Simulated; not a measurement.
The nitrogen ion N3+, 4 electrons, occupied as [He] 2s1 2p1 (not the ground configuration).

Method: scalar-relativistic Kohn-Sham, PBE, spin-unpolarised, spherical densities, finite nucleus; Fermi nuclear charge, rms radius 2.5582 fm; computed with a radial shooting solver on a logarithmic mesh with Libxc functionals.

Energy parts (hartree):
| part | energy |
|---|---|
| total | -50.75568 |
| kinetic | 50.72690 |
| electron-nucleus | -110.94192 |
| Hartree | 14.61420 |
| exchange-correlation | -5.15486 |

Orbitals (lengths in bohr, moments of r in powers of bohr; <r^-3> diverges for s and p1/2; r(max) is where P^2 peaks):
| orbital | occ. | eigenvalue (hartree) | <r^4> | <r^-3> | r(max) |
|---|---|---|---|---|---|
| 1s | 2 | -16.51281 | 0.01313 | - | 0.1480 |
| 2s | 1 | -2.47538 | 3.644 | - | 0.9259 |
| 2p | 1 | -2.06675 | 3.520 | 5.583 | 0.8127 |

The highest occupied level is 2p at -56.239 eV. Summed over all electrons, <r^2> = 2.926 bohr^2, which gives a Langevin (diamagnetic) susceptibility term of -2.32 x 10^-6 cm^3/mol. The electron density at the nucleus is 209.6 e/bohr^3 (large components only). The density falls to 0.001 e/bohr^3 at r = 2.44 bohr.

Time and hardware: the calculation behind this took 0.05 s (wall time) on one thread of Arm Neoverse N1. The host was shared with other jobs.
